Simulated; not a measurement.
Cost and result for the atomization energy of `C[CH2][SbH][SH]` (11 atoms, 10 bonds).

```
atom   x (Å)   y (Å)   z (Å)
  C1   1.593   0.414  -0.597
  C2   0.287   0.556   0.165
 Sb3  -0.732  -1.344   0.384
  S4  -2.928  -0.424   0.862
  H5   2.280  -0.280  -0.105
  H6   2.109   1.375  -0.678
  H7   1.427   0.048  -1.613
  H8  -0.405   1.237  -0.334
  H9   0.449   0.934   1.177
 H10  -1.041  -1.452  -1.298
 H11  -3.039  -1.064   2.036
```

Total charge 0; spin multiplicity 1. Correlated methods include outer-core shells of Sb, which these sets cover unevenly. Sb takes the def2 core potential. All single points use the PBE0-D4/def2-TZVP geometry. It is one conformer, not always the lowest. Program: an electronic-structure code. All runs use 4 threads of an Arm Neoverse V1 on a shared host. Times are those of one run each, without the atoms' runs, and a repeat can differ threefold. Electronic energies, without spin–orbit coupling; frozen cores. CCSD(T)/CBS adds CCSD(T) − MP2 in def2-TZVPP to the MP2 limit, and its time is that of the two runs behind it. T1 = 0.012. With those shells the extrapolation isn't a true limit. B3LYP takes the VWN-RPA correlation (the form of Gaussian; ORCA's B3LYP/G).

CCSD(T)/CBS is a level of theory with its own doubt, some kJ/mol a heavy atom from the limit and from the frozen cores, so smaller differences don't rank the functionals.

| level | functions | wall time | atomization (kJ/mol) | difference from CCSD(T)/CBS | per bond |
| --- | --- | --- | --- | --- | --- |
| PBE-D4/def2-TZVPP (with forces) | 252 | 2.7 s | 3702.5 | 49.0 | 4.9 |
| PBE0-D4/def2-TZVPP | 252 | 3.4 s | 3648.4 | -5.1 | -0.5 |
| r2SCAN-D4/def2-TZVPP (with forces) | 252 | 5.5 s | 3643.6 | -9.9 | -1.0 |
| B3LYP-D4/def2-TZVPP (with forces) | 252 | 5.5 s | 3655.1 | 1.6 | 0.2 |
| B2PLYP/def2-TZVPP | 252 | 6.5 s | 3594.7 | -58.8 | -5.9 |
| ωB97X-V/def2-TZVPP | 252 | 8.5 s | 3666.4 | 12.9 | 1.3 |
| ωB97M-V/def2-TZVPP (with forces) | 252 | 13 s | 3648.9 | -4.6 | -0.5 |
| MP2/def2-QZVPP | 476 | 24 s | 3609.8 | -43.7 | -4.4 |
| CCSD(T)/def2-TZVPP | 252 | 3.8 min | 3548.7 | -104.8 | -10.5 |
| CCSD(T)/CBS(def2) | – | 4.2 min | 3653.5 | 0.0 | 0.0 |

From PBE to PBE0 (25 % exact exchange), in def2-TZVPP and without D4, the atomization energy moves by −50.3 kJ/mol: exact exchange takes away binding that semilocal exchange gives to molecules. The D4 term adds +41.3 kJ/mol with B3LYP and +21.6 kJ/mol with PBE0; it sums over pairs of atoms, weighted by their polarisabilities, and B3LYP, whose exchange is more repulsive, gets the larger term. In def2-TZVPP, CCSD(T) changes the Hartree–Fock value by +936.7 kJ/mol (the triples alone add +54.1 kJ/mol) and MP2 changes it by +935.6 kJ/mol; breaking electron pairs costs correlation energy, which Hartree–Fock lacks.
